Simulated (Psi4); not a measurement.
HF$_{2}$OS, charge +1, quintet, at a GFN2-xTB geometry of the parent state (a higher spin typed on purpose: for a closed-shell molecule this is an excited state); MP2/6-31G (Psi4).

Here is a job for Psi4.
```
memory 2 GB

molecule mol {
1 5
O     1.292238   -0.536346    0.124384
S    -0.122331   -0.085726    0.462428
F    -0.980179   -0.706323   -0.735271
F    -0.164806    1.398706   -0.129337
H     1.924263   -0.569057   -0.612460
}

set {
  basis 6-31g
  reference uhf
}

energy('mp2')
print_variables()
```

Task: Predict the main parts of the log of this Psi4 run.

Result: 
```
    SCF Algorithm Type (re)set to DF.

   => Loading Basis Set <=

    Name: 6-31G
    Role: ORBITAL
    Keyword: BASIS

         ---------------------------------------------------------
                                   SCF
               by Justin Turney, Rob Parrish, Andy Simmonett
                          and Daniel G. A. Smith
                              UHF Reference
         ---------------------------------------------------------

  ==> Geometry <==

    Molecular point group: c1
    Full point group: C1

    Geometry (in Angstrom), charge = 1, multiplicity = 5:

       Center              X                  Y                   Z               Mass
    ------------   -----------------  -----------------  -----------------  -----------------
         O            1.327370210784    -0.550845158219     0.127478474964    15.994914619570
         S           -0.087198789216    -0.100225158219     0.465522474964    31.972071174400
         F           -0.945046789216    -0.720822158219    -0.732176525036    18.998403162730
         F           -0.129673789216     1.384206841781    -0.126242525036    18.998403162730
         H            1.959395210784    -0.583556158219    -0.609365525036     1.007825032230

  Running in c1 symmetry.

  Rotational constants: A =      0.26276  B =      0.24964  C =      0.15731 [cm^-1]
  Rotational constants: A =   7877.24456  B =   7484.14827  C =   4716.08852 [MHz]
  Nuclear repulsion =  200.663681280015567

  Charge       = 1
  Multiplicity = 5
  Electrons    = 42
  Nalpha       = 23
  Nbeta        = 19

  ==> Algorithm <==

  SCF Algorithm Type is DF.
  DIIS enabled.
  MOM disabled.
  Fractional occupation disabled.
  Guess Type is SAD.
  Energy threshold   = 1.00e-08
  Density threshold  = 1.00e-08
  Integral threshold = 1.00e-12

  ==> Primary Basis <==

  Basis Set: 6-31G
    Blend: 6-31G
    Number of shells: 24
    Number of basis functions: 42
    Number of Cartesian functions: 42
    Spherical Harmonics?: false
    Max angular momentum: 1

   => Loading Basis Set <=

    Name: (6-31G AUX)
    Role: JKFIT
    Keyword: DF_BASIS_SCF

  ==> Integral Setup <==

  SCF_SUBTYPE=INCORE selected. In-core MEM_DF algorithm will be used.
  Using in-core AOs.

  ==> MemDFJK: Density-Fitted J/K Matrices <==

    J tasked:                   Yes
    K tasked:                   Yes
    wK tasked:                   No
    Algorithm:                 Core
    Schwarz Cutoff:           1E-12
    Mask sparsity (%):       0.6803
    Fitting Condition:        1E-10

   => Auxiliary Basis Set <=

  Basis Set: (6-31G AUX)
    Blend: CC-PVDZ-JKFIT
    Number of shells: 117
    Number of basis functions: 398
    Number of Cartesian functions: 398
    Spherical Harmonics?: false
    Max angular momentum: 3

  Minimum eigenvalue in the overlap matrix is 2.7448808880E-02.
  Reciprocal condition number of the overlap matrix is 7.6656072564E-03.
    Using symmetric orthogonalization.

  ==> Pre-Iterations <==

  SCF Guess: Superposition of Atomic Densities via on-the-fly atomic UHF (no occupation information).

   -------------------------
    Irrep   Nso     Nmo
   -------------------------
     A         42      42
   -------------------------
    Total      42      42
   -------------------------

  ==> Iterations <==

                           Total Energy        Delta E     RMS |[F,P]|

   @DF-UHF iter SAD:  -671.45209809909602   -6.71452e+02   0.00000e+00
   @DF-UHF iter   1:  -670.51643605577647    9.35662e-01   1.17704e-02 DIIS/ADIIS
   @DF-UHF iter   2:  -670.67423081615266   -1.57795e-01   7.17250e-03 DIIS/ADIIS
   @DF-UHF iter   3:  -670.71727981923721   -4.30490e-02   2.67516e-03 DIIS/ADIIS
   @DF-UHF iter   4:  -670.72934256336316   -1.20627e-02   9.53911e-04 DIIS/ADIIS
   @DF-UHF iter   5:  -670.73314785253297   -3.80529e-03   4.66667e-04 DIIS/ADIIS
   @DF-UHF iter   6:  -670.73409306361918   -9.45211e-04   2.12252e-04 DIIS/ADIIS
[...]

[...]
    Alpha Virtual:

[...]
      42A      2.184848

    Beta Occupied:

[...]
      19A     -0.857714

    Beta Virtual:

[...]
    Final Occupation by Irrep:
              A
    DOCC [    19 ]
    SOCC [     4 ]
    NA   [    23 ]
    NB   [    19 ]

  @DF-UHF Final Energy:  -670.73437582094698

   => Energetics <=

    Nuclear Repulsion Energy =            200.6636812800155667
    One-Electron Energy =               -1316.5206858713727343
    Two-Electron Energy =                 445.1226287704101310
    Total Energy =                       -670.7343758209469797

  UHF NO Occupations:
  HONO-2 :   21  A 1.0000000
  HONO-1 :   22  A 1.0000000
  HONO-0 :   23  A 1.0000000
  LUNO+0 :   24  A 0.0097203
  LUNO+1 :   25  A 0.0025278
  LUNO+2 :   26  A 0.0007252
  LUNO+3 :   27  A 0.0004966

Computation Completed

Properties will be evaluated at   0.000000,   0.000000,   0.000000 [a0]

Properties computed using the SCF density matrix

 Multipole Moments:

 ------------------------------------------------------------------------------------
     Multipole            Electronic (a.u.)      Nuclear  (a.u.)        Total (a.u.)
 ------------------------------------------------------------------------------------

 L = 1.  Multiply by 2.5417464519 to convert [e a0] to [Debye]
 Dipole X            :         -0.7045508            2.8547924            2.1502415
 Dipole Y            :          0.3063255           -1.1781645           -0.8718390
 Dipole Z            :         -0.1161070            0.2514289            0.1353218
 Magnitude           :                                                    2.3242104

 ------------------------------------------------------------------------------------

  //>>>>>>>>>>>>>>>>>>>>>>>>>>>>>>>>>>>//
  //               DFMP2               //
  //<<<<<<<<<<<<<<<<<<<<<<<<<<<<<<<<<<<//

   => Loading Basis Set <=

    Name: (6-31G AUX)
    Role: RIFIT
    Keyword: DF_BASIS_MP2

	 --------------------------------------------------------
	                          DF-MP2
	      2nd-Order Density-Fitted Moller-Plesset Theory

	        Rob Parrish, Justin Turney, Andy Simmonett,
	           Ed Hohenstein, and C. David Sherrill
	 --------------------------------------------------------

	 --------------------------------------------------------
	                 NBF =    42, NAUX =   258
	 --------------------------------------------------------
	   CLASS    FOCC     OCC    AOCC    AVIR     VIR    FVIR
	   ALPHA       0      23      23      19      19       0
	    BETA       0      19      19      23      23       0
	 --------------------------------------------------------

	-----------------------------------------------------------
	 ==================> DF-MP2 Energies <====================
	-----------------------------------------------------------
	 Reference Energy          =    -670.7343758209469797 [Eh]
	 Singles Energy            =      -0.0000000000000000 [Eh]
	 Same-Spin Energy          =      -0.1084700287268137 [Eh]
	 Opposite-Spin Energy      =      -0.2754094401619979 [Eh]
	 Correlation Energy        =      -0.3838794688888116 [Eh]
	 Total Energy              =    -671.1182552898358153 [Eh]
	-----------------------------------------------------------
	 ================> DF-SCS-MP2 Energies <==================
	-----------------------------------------------------------
	 SCS Same-Spin Scale       =       0.3333333333333333 [-]
	 SCS Opposite-Spin Scale   =       1.2000000000000000 [-]
	 SCS Same-Spin Energy      =      -0.0361566762422712 [Eh]
	 SCS Opposite-Spin Energy  =      -0.3304913281943975 [Eh]
	 SCS Correlation Energy    =      -0.3666480044366687 [Eh]
	 SCS Total Energy          =    -671.1010238253836633 [Eh]
	-----------------------------------------------------------

  Variable Map:
  ----------------------------------------------------------------------------
[...]
  Array Variable Map:
  ----------------------------------------------------------------------------
[...]
[...]
```
